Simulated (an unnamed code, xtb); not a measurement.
**Two isomers of C4H6BN**

Structure a is `Bc1cc[nH]c1`, a singlet and structure b is `Bc1ccc[nH]1`, a singlet. Both are isolated molecules in the gas phase, relaxed with B3LYP/def2-SVP; the shapes shown needn't be the lowest conformers.

a (Å):

```xyz
12

C    -0.2896   -1.0037   -0.4579
C     0.7158    0.0089   -0.6911
C     0.1993    0.9396   -1.5573
C    -1.3943   -0.6081   -1.2267
B    -0.2243   -2.2450    0.4154
N    -1.0919    0.5442   -1.8730
H     0.7719   -2.5116    1.0473
H    -1.1776   -2.9875    0.4886
H     1.7123    0.0277   -0.2530
H     0.6251    1.8467   -1.9810
H    -1.7142    1.0455   -2.4954
H    -2.3657   -1.0867   -1.3412
```

b (Å):

```json
{"atom": "C", "x (Å)": "-0.2761", "y (Å)": "-1.0035", "z (Å)": "-0.4677"}
{"atom": "C", "x (Å)": "0.6951", "y (Å)": "-0.0029", "z (Å)": "-0.6792"}
{"atom": "C", "x (Å)": "0.1701", "y (Å)": "0.9668", "z (Å)": "-1.5513"}
{"atom": "C", "x (Å)": "-1.1264", "y (Å)": "0.5557", "z (Å)": "-1.8728"}
{"atom": "B", "x (Å)": "-0.2390", "y (Å)": "-2.2593", "z (Å)": "0.3693"}
{"atom": "N", "x (Å)": "-1.3759", "y (Å)": "-0.6053", "z (Å)": "-1.2282"}
{"atom": "H", "x (Å)": "0.7505", "y (Å)": "-2.5370", "z (Å)": "1.0008"}
{"atom": "H", "x (Å)": "-1.2004", "y (Å)": "-2.9948", "z (Å)": "0.4121"}
{"atom": "H", "x (Å)": "1.6857", "y (Å)": "-0.0065", "z (Å)": "-0.2263"}
{"atom": "H", "x (Å)": "0.6588", "y (Å)": "1.8679", "z (Å)": "-1.9172"}
{"atom": "H", "x (Å)": "-1.8695", "y (Å)": "1.0240", "z (Å)": "-2.5168"}
{"atom": "H", "x (Å)": "-2.2410", "y (Å)": "-1.1297", "z (Å)": "-1.2794"}
```

Quicker runs give these differences E(b) − E(a): GFN2-xTB −16.8 kJ/mol; HF/STO-3G −12.0 kJ/mol (at GFN2-xTB geometries); r2SCAN-D4/def2-SVP −19.4 kJ/mol (at GFN2-xTB geometries).

Problem. Estimate E(b) − E(a) at the level CCSD(T)/def2-SVP + ΔMP2/def2-TZVPP.

Solution. Calculated at CCSD(T)/def2-SVP + ΔMP2/def2-TZVPP: E(b) − E(a) = −13.8 kJ/mol, so structure b lies lower.

How the difference moves with the method:

```
                             level        geometry  E(b) − E(a) (kJ/mol)  departure from the last row (kJ/mol)  job, with rough time for the two
                          GFN2-xTB        GFN2-xTB                   −16.8                                  −3.1                      optimisation
                         HF/STO-3G        GFN2-xTB                   −12.0                                  +1.8               single point, 0.3 s
                r2SCAN-D4/def2-SVP        GFN2-xTB                   −19.4                                  −5.6               single point, 2.3 s
                    B3LYP/def2-SVP  B3LYP/def2-SVP                   −17.4                                  −3.6                optimisation, 15 s
                       HF/def2-SVP  B3LYP/def2-SVP                    −7.8                                  +6.0           part of the CCSD(T) run
                      MP2/def2-SVP  B3LYP/def2-SVP                   −15.4                                  −1.7           part of the CCSD(T) run
                  CCSD(T)/def2-SVP  B3LYP/def2-SVP                   −13.3                                  +0.4                      single point
CCSD(T)/def2-SVP + ΔMP2/def2-TZVPP  B3LYP/def2-SVP                   −13.8                                                      single point, 24 s
```

As drawn, both hold the same kinds of bond in the same numbers.

None of the levels shown reverses the order. The largest departure from CCSD(T)/def2-SVP + ΔMP2/def2-TZVPP is that of HF/def2-SVP, 6.0 kJ/mol. The last row adds to CCSD(T) the change of the MP2 difference between the two basis sets, here −0.4 kJ/mol.

With thermal terms from frequencies at re-optimised GFN2-xTB minima (ideal gas, soft modes damped towards free rotors, one conformer each, 298.15 K, 1 atm): the zero-point term adds +0.9 kJ/mol; ΔH is −13.2 and ΔG −12.6 kJ/mol.

The correlated steps freeze 6 core orbitals. Run with the unnamed code, xtb 6.7.1; the last row on 2 threads of Intel(R) Xeon(R) 6975P-C (Granite Rapids) on a shared host.
